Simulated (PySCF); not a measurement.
Dipole response of Po (polonium, neutral)

[Xe] 4f14 5d10 6s2 6p4, high-spin 3P determinant. Computed with PySCF 2.14 in def2-TZVPPD with the def2 core potential (60 electrons) (7s6p4d2f, 59 functions), with a scalar-relativistic core potential. Coupled (time-dependent) response in atomic units; α is the mean over directions.

```json
{"method": "UHF", "mean α (bohr³)": "44.61", "α xx, yy, zz": "41.02, 51.80, 41.02", "C₆ (like pair)": "546.6", "S(−4)": "465.1"}
{"method": "PBE", "mean α (bohr³)": "49.09", "α xx, yy, zz": "44.89, 57.51, 44.89", "C₆ (like pair)": "608.4", "S(−4)": "619.8"}
{"method": "PBE0", "mean α (bohr³)": "46.77", "α xx, yy, zz": "42.90, 54.52, 42.90", "C₆ (like pair)": "575.5", "S(−4)": "538.4"}
{"method": "PW91", "mean α (bohr³)": "48.59", "α xx, yy, zz": "44.47, 56.82, 44.47", "C₆ (like pair)": "600.3", "S(−4)": "604.1"}
{"method": "M06-2X", "mean α (bohr³)": "43.74", "α xx, yy, zz": "39.77, 51.67, 39.77", "C₆ (like pair)": "519.4", "S(−4)": "487.8"}
```

S(−4) is the Cauchy moment in α(ω) = α(0) + S(−4) ω² + …

Reference α: 44 ± 4 bohr³ (recommended; Schwerdtfeger and Nagle, table of static dipole polarizabilities (2023 update)). Published C₆: 424.0 (Gould and Bucko (2016)).

Spin-orbit coupling is absent.

α(iu) at M06-2X:

```csv
u (hartree),α(iu) (bohr³)
0,43.74
0.0500,42.57
0.100,39.55
0.200,31.61
0.300,24.52
0.500,15.40
0.750,9.715
1.00,6.809
1.50,4.051
2.00,2.774
3.00,1.583
5.00,0.7261
```

The components differ because the open shell of this determinant is not spherical; for a pure term their mean is the scalar polarisability.

Energies and moments cover only the electrons outside the core potential. Spin-orbit coupling is strong in this species (close to jj coupling), so the high-spin LS determinant is a model state, not a physical level.
